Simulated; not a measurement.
Here is a job for the program.
Input:
```yaml
crystal:
  periodic: [false, false, false]
  atoms:
    - {symbol: F, position_ang: [-0.02102198, 1.09099780, -0.29497178]}
    - {symbol: O, position_ang: [0.15918872, 0.00284033, 0.49466221]}
    - {symbol: F, position_ang: [-0.05000597, -1.09574117, -0.27308818]}
    - {symbol: H, position_ang: [-0.63425824, 0.01996772, 1.15524200]}
basis:
  gaussian:
    orbitals: 3-21G.json
hamiltonian:
  xc: pbe0
  dispersion: d4
total_charge: 1
```
The basis file holds 3-21G in the JSON format of the Basis Set Exchange.

Question: What number of basis functions does PBE0-D4/3-21G give?

Answer: 29

Question: Predict the total energy from PBE0-D4/3-21G.

Answer: -273.0801 Eh
